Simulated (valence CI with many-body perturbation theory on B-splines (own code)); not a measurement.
# Which ion has this spectrum?

A relativistic CI+MBPT calculation for an atom or ion with 13 electrons gives these levels (eV):

| J | Parity | E | g |
| --- | --- | --- | --- |
| 1/2 | odd | 0.0 | 0.62 |
| 1/2 | even | 316.7 | 1.98 |
| 3/2 | odd | 2463.6 | 1.30 |
| 3/2 | even | 2724.9 | 1.56 |
| 5/2 | even | 2755.9 | 1.30 |
| 3/2 | even | 2777.8 | 0.96 |
| 1/2 | even | 2805.4 | 1.30 |
| 3/2 | even | 2857.1 | 0.84 |
| 3/2 | odd | 3062.3 | 0.57 |
| 5/2 | odd | 3095.8 | 0.98 |
| 3/2 | odd | 3101.0 | 1.17 |
| 1/2 | odd | 3145.4 | 0.41 |
| 3/2 | odd | 3171.1 | 1.24 |
| 5/2 | even | 3294.1 | 1.17 |

The energies are calculated, and their last digits are not significant.

Question: Which is it?
A. Hs95+
B. Db92+
C. Bh94+
D. Mt96+

Answer: A. Hs95+, ground level (3s^2 3p1/2) J=1/2.

The calculation behind this took 89 s of wall time on one thread of Arm Neoverse V1. The host was shared with other jobs.
